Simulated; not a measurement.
Ionisation ladder of europium, from Eu to Eu10+. Each ion is in the ground configuration listed by NIST, and IE = E(next ion) - E(this ion). All-electron calculation, scalar-relativistic Kohn-Sham, LDA (Slater exchange, Perdew-Wang correlation), spin-unpolarised, spherical densities, finite nucleus; Fermi nuclear charge, rms radius 5.1115 fm. Program: a radial shooting solver on a logarithmic mesh with Libxc functionals.

\begin{tabular}{lrrrrrrrrr}
species & configuration & E (hartree) & IE, Delta-SCF (eV) & -e(HOMO) (eV) & HOMO & <r> HOMO (bohr) & IE, NIST (eV) & kind & error (eV) \\ \hline
Eu & [Xe] 4f7 6s2 & -10835.9185 & 6.221 & 2.921 & 4f & 0.977 & 5.670 & exp. & +0.551 \\
Eu+ & [Xe] 4f7 6s1 & -10835.6899 & 11.435 & 8.786 & 6s & 3.81 & 11.24 & semi-emp. & +0.195 \\
Eu2+ & [Xe] 4f7 & -10835.2696 & 24.721 & 16.445 & 4f & 0.954 & 24.84 & semi-emp. & -0.119 \\
Eu3+ & [Xe] 4f6 & -10834.3612 & 43.126 & 33.436 & 4f & 0.876 & 42.9 & semi-emp. & +0.186 \\
Eu4+ & [Xe] 4f5 & -10832.7763 & 73.403 & 53.132 & 4f & 0.822 & - &  & - \\
Eu5+ & [Kr] 4d10 4f5 5s2 5p5 & -10830.0788 & 88.078 & 69.251 & 4f & 0.808 & 89 & theory & -0.922 \\
Eu6+ & [Kr] 4d10 4f5 5s2 5p4 & -10826.8420 & 103.24 & 86.097 & 4f & 0.795 & 105 & theory & -1.8 \\
Eu7+ & [Kr] 4d10 4f5 5s2 5p3 & -10823.0478 & 118.85 & 103.62 & 4f & 0.783 & 120 & theory & -1.1 \\
Eu8+ & [Kr] 4d10 4f5 5s2 5p2 & -10818.6801 & 134.85 & 121.79 & 4f & 0.771 & 144 & theory & -9.1 \\
Eu9+ & [Kr] 4d10 4f5 5s2 5p1 & -10813.7243 & 151.19 & 140.55 & 4f & 0.760 & 161 & theory & -9.8 \\
Eu10+ & [Kr] 4d10 4f5 5s2 & -10808.1683 & 173.55 & 159.89 & 4f & 0.749 & 183 & theory & -9.5 \\
\end{tabular}

Reference values: NIST Atomic Spectra Database (exp. = measured, semi-emp. = semi-empirical, theory = theoretical value adopted there). Errors are taken from the NIST values before rounding. The ionisation energy per charge of the ion left behind rises most, in proportion, at Eu2+ ([Xe] 4f7), from 5.717 to 8.240 eV. Against the entries that are not theoretical the mean signed error is +2.8 % and the largest +9.7 %. Spin polarisation and multiplet splitting are left out, so open shells lie too high by an amount that depends on their filling. Spin-orbit splitting is averaged out at the scalar-relativistic level.

Beside tabulated values, note that spin-unpolarised runs miss the spin-polarisation part of the exchange energy of open shells. No tabulated value is given for the 4+ ions of Nd, Pm and Eu to Yb, where it belongs to another shell than the one emptied here.

Run times: 12 timed runs behind this took 0.12 to 3.9 s of wall time each (median 0.13 s), on one thread (processor not recorded).
